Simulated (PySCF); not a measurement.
A PySCF script (with the pyscf-properties extension) for the NMR shieldings of SMILES [F][GaH-]1[Cl+][GaH2-][Cl+]1, Cl$_{2}$FGa$_{2}$H$_{3}$, on a GFN2-xTB geometry:

```python
import basis_set_exchange as bse
import numpy as np
from pyscf import gto, dft
from pyscf.prop import nmr

atoms = """
F    -2.697505    1.080103    0.213153
Ga   -1.557197   -0.185453   -0.145408
Cl   -0.045655   -0.472508    1.536273
Ga    1.640555    0.144753    0.128713
Cl    0.109409    0.562348   -1.509132
H    -2.183020   -1.486621   -0.613840
H     2.268338    1.472513    0.619186
H     2.474132   -1.105723   -0.253510
"""
names = dict.fromkeys(["F", "Ga", "Cl", "H"], "pcSseg-1")
basis = {el: gto.basis.parse(bse.get_basis(n, elements=[el], fmt="nwchem")) for el, n in names.items()}
mol = gto.M(atom=atoms, basis=basis, charge=0, verbose=0)
mf = dft.RKS(mol, xc="PBE0")
mf.grids.level = 2
mf.grids.alignment = dft.numint.BLKSIZE   # the property module wants whole blocks of grid points
mf.conv_tol = 1e-9
mf.kernel()

calc = nmr.RKS(mf)   # GIAO
C = mf.mo_coeff
Co = C[:, mf.mo_occ > 0]
resp = mf.gen_response(singlet=True, hermi=2)
def vind(x):   # induced exchange potential for any number of trial vectors
    d = np.einsum("pi,xij,qj->xpq", C, 2 * x.reshape(-1, C.shape[1], Co.shape[1]), Co, optimize=True)
    return np.einsum("xpq,pi,qj->xij", resp(d - d.transpose(0, 2, 1)), C, Co, optimize=True).ravel()
mo1, _ = nmr.rhf.solve_mo1(calc, with_cphf=vind)
sigma = calc.kernel(mo1)
for i, s in enumerate(sigma):   # ppm
    print("%2d %-2s %9.2f" % (i, mol.atom_pure_symbol(i), np.trace(s) / 3))
```

Question: Give the expected output.

Answer: 
```
 0 F     331.85
 1 Ga   1512.05
 2 Cl    900.46
 3 Ga   1432.45
 4 Cl    900.89
 5 H      26.58
 6 H      26.28
 7 H      26.24
```

These numbers come from an equivalent density-fitted implementation of the same equations, which agrees with the script to about 0.01 ppm for H and up to a few tenths of a ppm for heavy atoms, so last digits may differ.

Relativistic effects, spin–orbit coupling among them, are left out; they matter for Ga and for the light atoms bonded to it.

Size and cost of the density-fitted run: 162 basis functions, 47 s wall time on 1 thread of an Arm Neoverse N1, shared host; peak memory 0.73 GiB.
